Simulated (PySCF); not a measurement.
**31P chemical shifts**

PySCF 2.14.0 with density-fitted response routines calculation with PBE0/pcSseg-1 with gauge-including orbitals and GFN2-xTB structure; averaged over atoms made equivalent by symmetry, fast rotation or ring inversion, one conformer, no relativistic terms, isolated molecule.

Shieldings were converted by a linear fit to measured shifts: 31P (scatter 18.1 ppm rms vs H3PO4, solution or neat liquid). Occasional misses reach two or three times the rms, and more in compound classes unlike the fitted ones.

Question: Give the 31P shifts of `CN=P1(C)CCSCC1`, `CS/C([SiH3])=C/[SiH2]P`, `CS/C([SiH3])=C\[SiH2]P`, `F[SiH2]C[Si@H](P)/C=C/[SiH3]`, `F[C@@H]1CC[SiH2][SiH2][Si@@H]1P`, `P[SiH2][SiH2][C@@H]1CCS1`.

Answer: 
| compound | environment | δ (ppm) |
| --- | --- | --- |
| CN=P1(C)CCSCC1 | phosphorus bonded to 3 C, N, in a 6-membered ring | -18.1 |
| CS/C([SiH3])=C/[SiH2]P | phosphorus bonded to Si, 2 H | -242.9 |
| CS/C([SiH3])=C\[SiH2]P | phosphorus bonded to Si, 2 H | -249.0 |
| F[SiH2]C[Si@H](P)/C=C/[SiH3] | phosphorus bonded to Si, 2 H | -244.8 |
| F[C@@H]1CC[SiH2][SiH2][Si@@H]1P | phosphorus bonded to Si, 2 H | -237.8 |
| P[SiH2][SiH2][C@@H]1CCS1 | phosphorus bonded to Si, 2 H | -251.8 |

Time and hardware: 6 timed runs behind this (PBE0/pcSseg-1 NMR shielding; inputs of 18 to 23 atoms) took 33 s to 2.6 min of wall time each (median 96 s), on one thread of various Arm Neoverse and Intel Xeon processors (where recorded). Some hosts were shared with other jobs.
